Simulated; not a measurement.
A set of 12 reactions (redistribution), with CCSD(T)/CBS values in kJ/mol:

```csv
reaction,ΔE
`[NH2][GeH]([OH])[SH]` + `[OH][Zn][SeH]` → `[OH][GeH]([SH])[SeH]` + `[NH2][Zn][OH]`,53.0
`CO[Si]F` + `BBr` → `CO[Si]Br` + `BF`,-12.7
`[SiH3][O][GaH][SH]` + `[F][Sn][Cl]` → `[F][GaH][O][SiH3]` + `[SH][Sn][Cl]`,10.5
`F[SiH2][TeH]` + `FCNC[SiH3]` → `F[SiH2]NC[SiH3]` + `FC[TeH]`,12.6
`BCl` + `N=C(N)[SiH2]Cl` → `N=C(N)BCl` + `[SiH3]Cl`,-16.4
`C[NH][Al]([Cl])[Cl]` + `NBS` → `[NH2][Al]([Cl])[Cl]` + `CNBS`,-10.6
`[NH2][Y]([F])[Cl]` + `C[N](C)[Ga]([F])[SH]` → `C[N](C)[Y]([NH2])[F]` + `[F][Ga]([SH])[Cl]`,77.2
`B[AsH]C[SiH3]` + `O[SiH2][GeH3]` → `[SiH3][SiH2][GeH3]` + `B[AsH]CO`,175.9
`[AlH2][Cl]` + `F[SiH](Cl)[GeH3]` → `[AlH3]` + `F[SiH](Cl)[GeH2][Cl]`,110.3
`[AlH2][Cl]` + `OC[Te][GeH3]` → `O[CH2][AlH][Cl]` + `[GeH3][TeH]`,-10.0
`C[O][GaH][SH]` + `CBN[SiH3]` → `C[O][GaH][CH3]` + `[SiH3]NBS`,32.2
`[SiH3]/N=C\[SeH]` + `[AlH2]/[N]=C\S` → `[AlH2]/[N]=C\[SeH]` + `[SiH3]/N=C\S`,1.3
```

Program: an electronic-structure code. Geometries: PBE0-D4/def2-TZVP. ΔE: electronic, gas phase. CBS: MP2 limit from def2 TZ/QZ plus the TZ coupled-cluster correction, frozen cores. This one scheme is used for every species. Double bonds are as drawn, so ΔE can hold a change between cis and trans. Functionals use def2-TZVPP. B3LYP here is the variant with VWN-RPA as its local correlation; programs differ in this. def2 core potentials past Kr. For As, Br, Ga, Ge, Se, Sn, Te, Y outer-core shells are correlated without core-valence functions, which leaves a few kJ/mol of doubt a bond. Scalar relativity is left out up to krypton. Each species was taken in one conformer, which may not be the lowest.

Q: Give the mean, mean absolute and largest difference (level minus CCSD(T)/CBS, kJ/mol) for: r2SCAN-D4, PBE0-D4, B3LYP-D4, ωB97M-V, B2PLYP, PBE, r2SCAN, B3LYP, HF/def2-TZVPP, MP2/def2-TZVPP, SCS-MP2/def2-TZVPP, CCSD/def2-TZVPP, HF/def2-QZVPP, SCS-MP2/def2-QZVPP. (An estimate is asked.)

A: The calculation gave: 
```json
{"level": "r2SCAN-D4", "mean": "-2.4", "mean absolute": "4.0", "largest": "-10.1"}
{"level": "PBE0-D4", "mean": "-3.5", "mean absolute": "5.9", "largest": "-19.6"}
{"level": "B3LYP-D4", "mean": "-3.2", "mean absolute": "4.5", "largest": "-9.2"}
{"level": "ωB97M-V", "mean": "-1.6", "mean absolute": "2.8", "largest": "-9.8"}
{"level": "B2PLYP", "mean": "-2.2", "mean absolute": "2.9", "largest": "-6.6"}
{"level": "PBE", "mean": "-5.6", "mean absolute": "7.7", "largest": "-29.4"}
{"level": "r2SCAN", "mean": "-2.4", "mean absolute": "4.2", "largest": "-10.5"}
{"level": "B3LYP", "mean": "-3.3", "mean absolute": "4.2", "largest": "-11.9"}
{"level": "HF/def2-TZVPP", "mean": "2.1", "mean absolute": "7.0", "largest": "23.5"}
{"level": "MP2/def2-TZVPP", "mean": "-1.4", "mean absolute": "4.0", "largest": "-11.1"}
{"level": "SCS-MP2/def2-TZVPP", "mean": "-1.6", "mean absolute": "3.3", "largest": "-9.0"}
{"level": "CCSD/def2-TZVPP", "mean": "-1.7", "mean absolute": "2.5", "largest": "-7.2"}
{"level": "HF/def2-QZVPP", "mean": "2.5", "mean absolute": "6.9", "largest": "24.1"}
{"level": "SCS-MP2/def2-QZVPP", "mean": "-0.2", "mean absolute": "2.6", "largest": "10.0"}
```

The largest T1 diagnostic in the set is 0.017, for `[NH2][Zn][OH]` (customary mark 0.02).

CCSD(T)/CBS is a level of theory with its own doubt, and the functionals carry their triple-zeta basis error, so these figures describe this set and don't rank the functionals.

Wall-clock times of runs on species here (3 to 14 atoms): PBE0-D4/def2-TZVPP single point (47 runs), 0.3 to 7.5 s each on 2 to 4 threads, plus one NVIDIA H100 GPU for 2 of the runs; r2SCAN-D4/def2-TZVPP single point (47 runs), 0.7 to 10 s each on 2 to 4 threads, plus one NVIDIA H100 GPU for 2 of the runs; B97M-V/def2-TZVPP single point (40 runs), 1 to 17 s each on 2 to 4 threads; wB97M-V/def2-TZVPP single point (47 runs), 1.1 to 25 s each on 2 to 4 threads, plus one NVIDIA H100 GPU for 2 of the runs; PBE0-D4/def2-TZVP relaxation (47 runs), 1.1 s to 2.7 min each on 2 to 4 threads, plus one NVIDIA H100 GPU for 4 of the runs; PBE0-D4/def2-TZVP vibrational analysis (40 runs), 2.1 s to 6.8 min each on 2 to 4 threads, plus one NVIDIA H100 GPU for 2 of the runs. They ran on various AMD EPYC, Arm Neoverse and Intel Xeon processors (where recorded). Some hosts and some GPUs were shared, and the program was a development build.
